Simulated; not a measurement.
Consider the formal exchange of groups at the Al–C bond: `C#CO[CH2][AlH][CH3]` + GeH₄ → `[CH3][AlH][GeH3]` + `C#COC`.

Calculated with an electronic-structure code (gas phase, PBE0-D4/def2-TZVP geometries, no zero-point term in ΔE). CBS: MP2 limit from def2 TZ/QZ plus the TZ coupled-cluster correction, frozen cores. This one scheme is used for every species. Functionals use def2-TZVPP. B3LYP here is the variant with VWN-RPA as its local correlation; programs differ in this. For Ge outer-core shells are correlated without core-valence functions, which leaves a few kJ/mol of doubt a bond. Scalar relativity is left out up to krypton. One conformer a species, not always the lowest.

| level | ΔE (kcal/mol) | difference from CCSD(T)/CBS |
| --- | --- | --- |
| PBE-D4 | -2.6 | 0.3 |
| r2SCAN-D4 | -0.9 | 2.0 |
| PBE0-D4 | -2.9 | 0.0 |
| B3LYP-D4 | -4.0 | -1.1 |
| ωB97X-V | -1.8 | 1.1 |
| ωB97M-V | -1.0 | 1.9 |
| B2PLYP | -4.2 | -1.3 |
| PBE | -4.0 | -1.1 |
| r2SCAN | -1.3 | 1.6 |
| PBE0 | -4.1 | -1.2 |
| B3LYP | -6.1 | -3.2 |
| HF/def2-TZVPP | -7.9 | -5.0 |
| MP2/def2-TZVPP | -1.5 | 1.4 |
| SCS-MP2/def2-TZVPP | -2.5 | 0.4 |
| CCSD/def2-TZVPP | -3.9 | -1.0 |
| CCSD(T)/def2-TZVPP | -2.4 | 0.5 |
| HF/def2-QZVPP | -7.6 | -4.7 |
| MP2/def2-QZVPP | -1.6 | 1.3 |
| SCS-MP2/def2-QZVPP | -2.6 | 0.3 |
| HF/CBS(def2) | -7.6 | -4.7 |
| MP2/CBS(def2) | -2.0 | 0.9 |
| CCSD/CBS(def2) | -4.4 | -1.5 |
| CCSD(T)/CBS | -2.9 | 0 |

Largest T1 diagnostic among the species: 0.013.

The D4 term adds +2.1 kcal/mol with B3LYP and +1.1 kcal/mol with PBE0; it sums over pairs of atoms, weighted by their polarisabilities, and B3LYP, whose exchange is more repulsive, gets the larger term. In def2-TZVPP, CCSD(T) changes the Hartree–Fock value by +5.5 kcal/mol (the triples alone add +1.5 kcal/mol) and MP2 changes it by +6.5 kcal/mol.

CCSD(T)/CBS has its own doubt, a few kJ/mol and more with outer-core shells, so smaller differences from it don't rank the levels.

Wall-clock times of runs on species here (5 to 13 atoms): PBE-D4/def2-TZVPP single point (4 runs), 0.8 to 5.5 s each on 2 to 4 threads; B97M-V/def2-TZVPP single point (3 runs), 2.3 to 8.5 s each on 2 threads; PBE0-D4/def2-TZVP relaxation (4 runs), 2.5 to 60 s each on 2 to 4 threads; CCSD(T)/def2-TZVPP single point (4 runs), 2.8 s to 17 min each on 2 to 4 threads. The processor was Arm Neoverse V1 (where recorded). Some hosts were shared, so the times are rough. The program was a development build.
